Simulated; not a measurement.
Values are calculated unless marked as measured or tabulated.
Task: Ionisation ladder of protactinium, from Pa I to Pa XXII. Each ion is in the ground configuration listed by NIST, and IE = E(next ion) - E(this ion). Code: a radial shooting solver on a logarithmic mesh with Libxc functionals. Model: Dirac Kohn-Sham, exchange-only PBE, spin-unpolarised, spherical densities, finite nucleus; open shells fill j = l - 1/2 first; Fermi nuclear charge, rms radius 5.6995 fm.

| species | configuration | IE, Delta-SCF (eV) | -e(HOMO) (eV) | HOMO | <r> HOMO (bohr) |
|---|---|---|---|---|---|
| Pa I | [Rn] 5f2 6d1 7s2 | 4.830 | 1.472 | 5f5/2 | 1.63 |
| Pa II | [Rn] 5f2 7s2 | 12.326 | 8.527 | 5f5/2 | 1.56 |
| Pa III | [Rn] 5f2 6d1 | 17.398 | 13.474 | 6d3/2 | 2.84 |
| Pa IV | [Rn] 5f2 | 29.826 | 23.134 | 5f5/2 | 1.50 |
| Pa V | [Rn] 5f1 | ? | 36.781 | 5f5/2 | 1.39 |
| Pa VI | [Rn] | 72.206 | 65.991 | 6p3/2 | 1.77 |
| Pa VII | [Hg] 6p5 | ? | 78.487 | 6p3/2 | 1.73 |
| Pa VIII | [Hg] 6p4 | ? | 91.360 | 6p3/2 | 1.70 |
| Pa IX | [Hg] 6p3 | 111.34 | 104.58 | 6p3/2 | 1.67 |
| Pa X | [Hg] 6p2 | 137.69 | 130.18 | 6p1/2 | 1.50 |
| Pa XI | [Hg] 6p1 | ? | 145.27 | 6p1/2 | 1.47 |
| Pa XII | [Hg] | 189.79 | 181.45 | 6s1/2 | 1.36 |
| Pa XIII | [Xe] 4f14 5d10 6s1 | 206.68 | 198.19 | 6s1/2 | 1.34 |
| Pa XIV | [Xe] 4f14 5d10 | 290.76 | 278.27 | 5d5/2 | 0.880 |
| Pa XV | [Xe] 4f14 5d9 | 316.06 | 303.33 | 5d5/2 | 0.868 |
| Pa XVI | [Xe] 4f14 5d8 | 341.83 | 328.86 | 5d5/2 | 0.858 |
| Pa XVII | [Xe] 4f14 5d7 | 368.05 | 354.87 | 5d5/2 | 0.847 |
| Pa XVIII | [Xe] 4f14 5d6 | 394.72 | 381.31 | 5d5/2 | 0.837 |
| Pa XIX | [Xe] 4f14 5d5 | 421.80 | 408.19 | 5d5/2 | 0.828 |
| Pa XX | [Xe] 4f14 5d4 | 459.32 | 445.22 | 5d3/2 | 0.800 |
| Pa XXI | [Xe] 4f14 5d3 | 487.79 | 473.49 | 5d3/2 | 0.792 |
| Pa XXII | [Xe] 4f14 5d2 | 516.66 | 502.16 | 5d3/2 | 0.783 |

Estimate the withheld Delta-SCF values.

Result: Pa V: 44.202 eV (NIST 44.3); Pa VII: 84.893 eV (NIST 85); Pa VIII: 97.944 eV (NIST 99); Pa XI: 152.95 eV (NIST 153).

Beside tabulated values, note that spin-unpolarised runs miss the spin-polarisation part of the exchange energy of open shells.

Timing: 23 timed runs behind this took 0.16 to 3.8 s of wall time each (median 0.18 s), on one thread (processor not recorded).
